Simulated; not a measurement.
All-electron atom: Ac72+ in [Ne] 3s2 3p5 (the NIST ground configuration). Calculated with a radial shooting solver on a logarithmic mesh with Libxc functionals: Dirac Kohn-Sham, LB94 model potential, spin-unpolarised, spherical densities, finite nucleus; open shells fill j = l - 1/2 first; Fermi nuclear charge, rms radius 5.6697 fm.

Normalised radial functions P(r) = r R(r) (large component), r in bohr:

| r | 3s1/2 | 3p1/2 | 3p3/2 |
|---|---|---|---|
| 0.0009653 | 0.5334 | 0.0877 | 0.0109 |
| 0.001198 | 0.6131 | 0.1077 | 0.0162 |
| 0.001487 | 0.7000 | 0.1329 | 0.0240 |
| 0.001845 | 0.7924 | 0.1649 | 0.0355 |
| 0.00229 | 0.8873 | 0.2056 | 0.0524 |
| 0.002842 | 0.9799 | 0.2577 | 0.0769 |
| 0.003528 | 1.0627 | 0.3245 | 0.1121 |
| 0.004343 | 1.1233 | 0.4064 | 0.1601 |
| 0.00539 | 1.1522 | 0.5138 | 0.2296 |
| 0.00669 | 1.1284 | 0.6485 | 0.3254 |
| 0.008303 | 1.0304 | 0.8137 | 0.4543 |
| 0.01031 | 0.8357 | 1.0099 | 0.6225 |
| 0.01279 | 0.5263 | 1.2314 | 0.8328 |
| 0.01587 | 0.0970 | 1.4620 | 1.0805 |
| 0.0197 | -0.4323 | 1.6695 | 1.3472 |
| 0.02445 | -1.0018 | 1.8011 | 1.5931 |
| 0.0301 | -1.4860 | 1.7867 | 1.7478 |
| 0.03736 | -1.7707 | 1.5415 | 1.7331 |
| 0.04637 | -1.6628 | 0.9898 | 1.4373 |
| 0.05755 | -1.0419 | 0.1166 | 0.7862 |
| 0.07142 | 0.0629 | -0.9804 | -0.2023 |
| 0.08864 | 1.3970 | -2.0619 | -1.3572 |
| 0.11 | 2.5143 | -2.7992 | -2.3559 |
| 0.1365 | 2.9763 | -2.9259 | -2.8420 |
| 0.1695 | 2.6323 | -2.4175 | -2.6329 |
| 0.2086 | 1.7939 | -1.5871 | -1.9163 |
| 0.259 | 0.8903 | -0.7723 | -1.0402 |
| 0.3214 | 0.3086 | -0.2664 | -0.4038 |
| 0.3989 | 0.0696 | -0.0605 | -0.1046 |
| 0.495 | 0.0093 | -0.0082 | -0.0166 |

3s1/2: eigenvalue -10255.0 eV, 2 radial nodes at r = 0.0166, 0.0707 bohr, <r> = 0.145 bohr, 90 % of the charge inside 0.213 bohr. 3p1/2: eigenvalue -10014.7 eV, 1 radial node at r = 0.0590 bohr, <r> = 0.135 bohr, 90 % of the charge inside 0.204 bohr. 3p3/2: eigenvalue -9131.1 eV, 1 radial node at r = 0.0686 bohr, <r> = 0.150 bohr, 90 % of the charge inside 0.223 bohr.

The calculation behind this took 0.05 s of wall time on one thread (processor not recorded).
